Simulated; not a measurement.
The numbers below are computed, except where a source is named.
Q: The mean radii <r> (bohr) of the occupied orbitals of an atom or ion are listed with their occupations. Code: a radial shooting solver on a logarithmic mesh with Libxc functionals. Model: scalar-relativistic Kohn-Sham, PBE, spin-unpolarised, spherical densities, point nucleus.

orbital  occ.      <r>
1s          2  0.01528
2s          2  0.06428
2p          6  0.05883
3s          2   0.1659
3p          6   0.1685
3d         10   0.1528
4s          2   0.3632
4p          6   0.3884
4d         10   0.4064
4f         14   0.4177
5s          2   0.7885
5p          6   0.8949
5d         10    1.121
6s          2    1.921
6p          4    2.476

Name the element and its charge.

A: Z = 85, astatine, charge +1: At+ in [Hg] 6p4. The 1s radius gives Z: for a bare nucleus <r> = (2 gamma + 1)/(2Z) with gamma = sqrt(1 - (Z/c)^2), 0.01511 bohr for Z = 85, and screening makes it slightly larger (0.01528 here). The occupations add up to 84, and the charge is Z minus that.

The run behind this took 0.23 s on one thread (processor not recorded).
